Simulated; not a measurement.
Cost and result for the atomization energy of CH$_{5}$NO$_{2}$Si (`N[Si]1(O)CO1`) (10 atoms, 10 bonds).

| atom | x (Å) | y (Å) | z (Å) |
| --- | --- | --- | --- |
| N1 | -0.772 | -0.643 | 1.426 |
| Si2 | -0.286 | 0.034 | -0.032 |
| O3 | -1.525 | -0.242 | -1.053 |
| C4 | 1.392 | 0.367 | -0.582 |
| O5 | 0.513 | 1.460 | 0.002 |
| H6 | -1.561 | -1.260 | 1.498 |
| H7 | -0.308 | -0.465 | 2.297 |
| H8 | -1.386 | -0.020 | -1.975 |
| H9 | 1.660 | 0.577 | -1.617 |
| H10 | 2.271 | 0.191 | 0.036 |

Total charge 0; spin multiplicity 1. All single points use the PBE0-D4/def2-TZVP geometry. It is one conformer, not always the lowest. Program: an electronic-structure code. All runs use 4 threads of an Intel Xeon Platinum 8375C on a shared host. Times are those of one run each, without the atoms' runs, and a repeat can differ threefold. Electronic energies, without spin–orbit coupling; frozen cores. CCSD(T)/CBS adds CCSD(T) − MP2 in def2-TZVPP to the MP2 limit, and its time is that of the two runs behind it. T1 = 0.012. HSE06 is the plane-wave form, built on full-range PBE exchange.

CCSD(T)/CBS is a level of theory with its own doubt, some kJ/mol a heavy atom from the limit and from the frozen cores, so smaller differences don't rank the functionals.

```csv
level,functions,wall time
LDA (SPW92)/def2-TZVPP,236,1 s
revPBE-D4/def2-TZVPP,236,1.9 s
BLYP-D4/def2-TZVPP,236,2 s
HSE06-D4/def2-TZVPP,236,2.1 s
CAM-B3LYP-D4/def2-TZVPP,236,2.5 s
r2SCAN-D4/def2-TZVPP (with forces),236,3.6 s
CCSD(T)/def2-SVP,99,4.3 s
B2PLYP/def2-TZVPP,236,4.6 s
B97M-V/def2-TZVPP,236,5 s
ωB97M-V/def2-TZVPP (with forces),236,8 s
MP2/def2-QZVPP,448,17 s
CCSD(T)/def2-TZVPP,236,77 s
CCSD(T)/CBS(def2),–,94 s
```

Problem. What atomization energy does each give, and how far from CCSD(T)/CBS? (Best estimate.)

Solution. The program gave:
```csv
level,atomization (kJ/mol),difference from CCSD(T)/CBS,per bond
LDA (SPW92)/def2-TZVPP,4523.8,615.1,61.5
revPBE-D4/def2-TZVPP,3866.8,-41.9,-4.2
BLYP-D4/def2-TZVPP,3905.1,-3.6,-0.4
HSE06-D4/def2-TZVPP,3881.6,-27.1,-2.7
CAM-B3LYP-D4/def2-TZVPP,3915.9,7.2,0.7
r2SCAN-D4/def2-TZVPP (with forces),3899.7,-9.0,-0.9
CCSD(T)/def2-SVP,3555.8,-352.9,-35.3
B2PLYP/def2-TZVPP,3853.8,-54.9,-5.5
B97M-V/def2-TZVPP,3899.2,-9.5,-0.9
ωB97M-V/def2-TZVPP (with forces),3916.3,7.6,0.8
MP2/def2-QZVPP,3960.6,51.9,5.2
CCSD(T)/def2-TZVPP,3776.4,-132.3,-13.2
CCSD(T)/CBS(def2),3908.7,0.0,0.0
```

The D4 term adds +31.5 kJ/mol with B3LYP and +16.3 kJ/mol with PBE0; it sums over pairs of atoms, weighted by their polarisabilities, and B3LYP, whose exchange is more repulsive, gets the larger term. At CCSD(T), def2-SVP lies −352.8 kJ/mol from the extrapolated value and def2-TZVPP −132.3 kJ/mol: correlation converges slowly with the basis, and small sets miss more of it in the bonded molecule than in its fragments. From r2SCAN to r2SCAN0 (25 % exact exchange), in def2-TZVPP and without D4, the atomization energy moves by −91.2 kJ/mol: exact exchange takes away binding that semilocal exchange gives to molecules.

B3LYP here is the variant with VWN-RPA as its local correlation; programs differ in this.
